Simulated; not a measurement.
`OC[CH2][GaH2]` + `[AsH3]` → `[GaH2][AsH2]` + `CCO` at 400 K and 1 bar (ligand exchange at a Ga–C bond).

Calculated with an electronic-structure code (gas phase, PBE0-D4/def2-TZVP geometries, no zero-point term in ΔE). CCSD(T)/CBS adds triple-zeta CCSD(T) − MP2 to the extrapolated MP2 energy (def2 sets, frozen cores). For As, Ga outer-core shells are correlated without core-valence functions, which leaves a few kJ/mol of doubt a bond. Scalar relativity is left out up to krypton. Each species was taken in one conformer, which may not be the lowest. Close contacts that the SMILES don't draw, and that count in the energies: Ga···O 2.21 Å in `OC[CH2][GaH2]`.

```json
{"species": "`OC[CH2][GaH2]`", "CCSD(T)/CBS energy (Eh)": "-2079.41289", "H − E (kJ/mol)": "249.5", "S (J/(mol·K))": "354.2"}
{"species": "`[AsH3]`", "CCSD(T)/CBS energy (Eh)": "-2236.79077", "H − E (kJ/mol)": "72.0", "S (J/(mol·K))": "234.9"}
{"species": "`[GaH2][AsH2]`", "CCSD(T)/CBS energy (Eh)": "-4161.33979", "H − E (kJ/mol)": "98.7", "S (J/(mol·K))": "326.6"}
{"species": "`CCO`", "CCSD(T)/CBS energy (Eh)": "-154.88256", "H − E (kJ/mol)": "231.6", "S (J/(mol·K))": "290.7"}
```

H − E and S are ideal-gas, rigid-rotor, harmonic terms from PBE0-D4/def2-TZVP, for one conformer and one mirror image of each species. 1 Eh = 2625.50 kJ/mol, R = 8.31446 J/(mol·K).

By hand: ΔE, ΔH, ΔS and ΔG.

ΔE = (-4161.33979) + (-154.88256) − (-2079.41289) − (-2236.79077) = -0.01869 Eh = -49.1 kJ/mol. Δ(H − E) = 98.7 + 231.6 − 249.5 − 72.0 = 8.8, so ΔH = -40.3 kJ/mol. ΔS = 326.6 + 290.7 − 354.2 − 234.9 = 28.2 J/(mol·K). ΔG = -40.3 − 400 × (28.2)/1000 = -51.6 kJ/mol.

By hand: the equilibrium constant, and the temperature at which ΔG would vanish if ΔH and ΔS stayed fixed.

log₁₀ K = −ΔG/(RT ln 10) = 6.7. ΔH and −TΔS have one sign here, so there is no such temperature.

ΔH outweighs TΔS. A doubt of 5 kJ/mol in ΔE shifts log₁₀ K by 0.7 here. Other conformers and mirror images would add mixing entropy, several J/(mol·K) or more a flexible species. These are equilibria of isolated gas molecules and say nothing of rates. Largest T1 diagnostic: 0.012 (customary marks: 0.02 for closed shells, 0.045 for open ones).

Wall times of runs on species here (4 to 11 atoms): PBE0-D4/def2-TZVP relaxation (4 runs), 1.4 to 27 s each; PBE0-D4/def2-TZVP vibrational analysis (4 runs), 4.7 s to 1.8 min each. They ran on 2 to 4 threads of AMD EPYC 7B13 or Intel Xeon Platinum 8488C (where recorded). Some hosts were shared, and the program was a development build.
